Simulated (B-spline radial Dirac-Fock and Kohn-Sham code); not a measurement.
**Scattering functions of Pr**

System: neutral praseodymium in the configuration [Xe] 4f3 5d2 (an excited configuration).

Input of the calculation (task.json; shells as n, l, electrons):

```json
{"items": [{
  "Z": 59,
  "q": 0,
  "cfg": [[1, 0, 2], [2, 0, 2], [2, 1, 6], [3, 0, 2], [3, 1, 6], [3, 2, 10], [4, 0, 2], [4, 1, 6], [4, 2, 10], [4, 3, 3], [5, 0, 2], [5, 1, 6], [5, 2, 2]],
  "A": 141,
  "rrms": 4.8919,
  "do": ["scatter"],
  "s": [0.0, 0.05, 0.1, 0.15, 0.2, 0.25, 0.3, 0.35, 0.4, 0.45, 0.5, 0.6, 0.7, 0.8, 0.9, 1.0, 1.1, 1.2, 1.4, 1.6, 1.8, 2.0, 2.5, 3.0, 3.5, 4.0, 5.0, 6.0],
  "pz": [0, 0.1, 0.14, 0.19, 0.26, 0.37, 0.51, 0.7, 0.97, 1.3, 1.8, 2.6, 3.5, 4.9, 6.8, 9.3, 13.0, 18.0, 25.0, 34.0, 47.0],
  "hv_scatter": [1000, 5000, 8047.8, 30000, 50000, 100000, 200000, 500000]
}]}
```

Command: `python xray_run.py task.json out`

Calculated with an atomic code on a B-spline grid, using Dirac-Fock densities. f₀ is the Fourier transform of the spherical electron density, S the Waller-Hartree incoherent function, and s = sin θ/λ.

| s (Å⁻¹) | f₀ | S |
| --- | --- | --- |
| 0 | 59.000 | 0.000 |
| 0.05 | 57.555 | 1.842 |
| 0.1 | 54.558 | 4.599 |
| 0.15 | 51.120 | 7.296 |
| 0.2 | 47.583 | 9.912 |
| 0.25 | 44.206 | 12.367 |
| 0.3 | 41.141 | 14.644 |
| 0.35 | 38.421 | 16.710 |
| 0.4 | 36.011 | 18.546 |
| 0.45 | 33.848 | 20.173 |
| 0.5 | 31.878 | 21.641 |
| 0.6 | 28.377 | 24.291 |
| 0.7 | 25.378 | 26.725 |
| 0.8 | 22.866 | 29.002 |
| 0.9 | 20.819 | 31.130 |
| 1 | 19.177 | 33.097 |
| 1.1 | 17.850 | 34.887 |
| 1.2 | 16.744 | 36.488 |
| 1.4 | 14.890 | 39.153 |
| 1.6 | 13.221 | 41.247 |
| 1.8 | 11.634 | 42.968 |
| 2 | 10.166 | 44.443 |
| 2.5 | 7.364 | 47.416 |
| 3 | 5.815 | 49.661 |
| 3.5 | 4.993 | 51.391 |
| 4 | 4.432 | 52.752 |
| 5 | 3.446 | 54.694 |
| 6 | 2.595 | 55.913 |

f₀ starts at the number of electrons, 59, and has fallen to half at s ≈ 0.57 Å⁻¹. The sum of ⟨r²⟩ over the electrons is 90.23 bohr². It fixes the forward electron scattering factor, f_e(0) = (a₀/3)Σ⟨r²⟩ = 15.916 Å.
